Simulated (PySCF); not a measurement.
## [W(CHO)(CO)5]-: computed shieldings and shifts

[W(CHO)(CO)5]-, [C6HO6W]-, point group Cs.

Geometry (Å), atoms numbered from 1 in this order:
```xyz
14

W     0.0037    0.0012   -0.3079
C     0.0016   -0.0140    1.9745
O    -0.9555   -0.0320    2.7227
H     1.0258   -0.0049    2.4879
C    -0.0283    0.0077   -2.3337
O    -0.0480    0.0076   -3.4940
C     2.0491    0.0167   -0.3181
O     3.2042    0.0217   -0.3195
C    -2.0559   -0.0179   -0.2374
O    -3.2059   -0.0285   -0.2077
C    -0.0206    2.0370   -0.0703
O    -0.0316    3.1725    0.1378
C     0.0157   -2.0365   -0.0930
O     0.0262   -3.1743    0.1017
```

Total charge -1.

GIAO calculations in PySCF 2.14.0 with density-fitted response routines on the PBE0-D3(BJ)/def2-SVP structure: isolated species, scalar relativity only through the core potential, equivalent atoms averaged; basis pcSseg-1 (def2-TZVP on W).

Task: Give the isotropic shieldings (ppm) with B3LYP, PBE0.

Result: 
```
             atoms                          environment   B3LYP    PBE0
                O3                   oxygen bonded to C  -604.0  -610.0
                O6                   oxygen bonded to C  -102.0   -99.1
    O8/O10/O12/O14                   oxygen bonded to C   -75.5   -73.8
                C2             carbon bonded to O, W, H  -111.2  -104.5
                C5                carbon bonded to O, W   -55.4   -49.3
     C7/C9/C11/C13                carbon bonded to O, W   -45.3   -39.9
                H4  hydrogen on a carbon bonded to O, W   16.80   16.63
HOMO–LUMO gap (eV)                                    –    3.65    4.05
```

Task: And the chemical shifts, against references computed in the same way?

Result: 
| atoms | nucleus, reference | B3LYP | PBE0 |
| --- | --- | --- | --- |
| O3 | 17O, H2O | 938.0 | 944.5 |
| O6 | 17O, H2O | 436.0 | 433.7 |
| O8/O10/O12/O14 | 17O, H2O | 409.5 | 408.3 |
| C2 | 13C, TMS | 290.5 | 288.9 |
| C5 | 13C, TMS | 234.6 | 233.7 |
| C7/C9/C11/C13 | 13C, TMS | 224.5 | 224.3 |
| H4 | 1H, TMS | 14.58 | 14.63 |

Task: Which part of the shielding of O3 depends on the functional?

Result: Diamagnetic: B3LYP 404, PBE0 402 ppm; paramagnetic: B3LYP -1007, PBE0 -1012 ppm. The diamagnetic part, set mainly by inner electrons, hardly moves; the paramagnetic part goes with low-lying magnetically allowed excitations and carries the spread.

W is described by an effective core potential, so it has no shielding of its own here; spin–orbit effects on the atoms bonded to it, which can be large, are absent, and the values of these neighbours are rough. The averaged O atoms aren't alike in the static structure (σ from -85 to -66 ppm); the average presumes fast exchange among these sites. Unscaled 17O shifts of doubly bonded oxygen tend to come out too high, by tens of ppm or more. Experimental scales use liquid or dissolved standards, which lie at an offset from isolated H2O (liquid H2O: subtract about 36 ppm).

Wall times with 14 atoms in the input: B3LYP/pcSseg-1 W:def2-TZVP NMR shielding, 38 s; PBE0/pcSseg-1 W:def2-TZVP NMR shielding, 49 s. They ran on one thread of AMD EPYC 9B45. The times give a sense of scale, and aren't a controlled comparison. The hosts were shared with other jobs, which can slow a run.
